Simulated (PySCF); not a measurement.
# Frontier orbitals and the lowest excitations

C4H14GeOSi.
Z-matrix (Å and degrees, PBE0-D3(BJ)/def2-SVP geometry), rows numbered from 1:
```
C 
C   1  1.5306
C   2  1.5305  1  110.36
C   2  1.5306  1  110.05  3  -121.66
Si  2  1.8958  1  107.81  3   119.05
O   5  1.6616  2  111.35  1  -178.62
Ge  6  1.7762  5  136.09  2   -84.33
H   1  1.1024  2  111.94  3  -179.63
H   1  1.1046  2  110.51  3    60.87
H   1  1.1023  2  111.84  3   -58.52
H   3  1.1016  2  111.53  1   177.13
H   3  1.1020  2  111.71  1    56.65
H   3  1.1047  2  110.60  1   -63.03
H   4  1.1046  2  110.52  1    61.22
H   4  1.1024  2  111.90  1  -179.72
H   4  1.1023  2  111.95  1   -58.46
H   5  1.5021  2  108.87  1    59.97
H   5  1.4950  2  109.70  1   -59.59
H   7  1.5390  6  107.84  5   103.43
H   7  1.5417  6  108.74  5   -16.75
H   7  1.5364  6  106.92  5  -137.13
```

Theory: TDDFT wB97X-D/def2-SVPD, vertical, gas phase, core orbitals frozen in the response in PySCF. Relativistic effects, spin–orbit coupling among them, are left out although an element past zinc is present.

Kohn–Sham orbitals with the atoms that hold most of them (Löwdin shares over 4%, at most four atoms; ? is withheld):

```json
{"orbital": "LUMO+2", "ε (eV)": "2.40", "atoms": "C1 15%, Si5 11%, Ge7 9%, H8 7%"}
{"orbital": "LUMO+1", "ε (eV)": "1.76", "atoms": "Ge7 47%, H21 10%, H19 9%, H20 9%"}
{"orbital": "LUMO", "ε (eV)": "1.57", "atoms": "?"}
{"orbital": "HOMO", "ε (eV)": "?", "atoms": "C2 28%, Si5 18%, O6 15%, C1 6%"}
{"orbital": "HOMO-1", "ε (eV)": "-10.42", "atoms": "?"}
{"orbital": "HOMO-2", "ε (eV)": "-10.92", "atoms": "O6 31%, Ge7 20%, H19 16%, H21 7%"}
{"orbital": "HOMO-3", "ε (eV)": "-11.22", "atoms": "C4 17%, C2 17%, C3 9%, Ge7 8%"}
```

Problem. Which atoms hold the LUMO, and with what shares?

Solution. Ge7 (bonded to O and 3 H) 34%; O6 (bonded to Ge and Si) 13%; H20 (bonded to Ge) 11%; Si5 (bonded to C, O and 2 H) 10%.

Problem. Give the leading atoms of the HOMO-1.

Solution. O6 (bonded to Ge and Si) 37%; Si5 (bonded to C, O and 2 H) 19%; H17 (bonded to Si) 16%; H18 (bonded to Si) 10%. By element: oxygen 37%, hydrogen 26% or more, silicon 19%.

Problem. What is the HOMO energy, and the HOMO–LUMO gap?

Solution. ε(HOMO) = -9.31 eV; the gap is 10.87 eV (0.3996 hartree).

Problem. How does S1 compare with the orbital gap of 10.87 eV?

Solution. S1 is at 6.74 eV (f = 0.0003), 4.13 eV below the gap, made of HOMO→LUMO (75%). 

Problem. Give energy, strength and leading configuration of S1 and S2, and follow the Löwdin shares of the leading atoms from the occupied to the empty orbital.

Solution. 
- S1 (6.74 eV, f 0.0003), HOMO→LUMO (75%): C2 28% → at most 11%, Si5 18% → 10%, Ge7 at most 6% → 34%, O6 15% → 13%
- S2 (7.41 eV, f 0.0038), HOMO-1→LUMO (80%): O6 37% → 13%, Si5 19% → 10%, Ge7 at most 10% → 34%

Löwdin shares depend on the basis, the more so with diffuse functions.

One conformer stands for the species.

Run time: the TDDFT wB97X-D/def2-SVPD run behind this (21 atoms in its input) took 6.6 min (wall time) on one thread (processor not recorded).
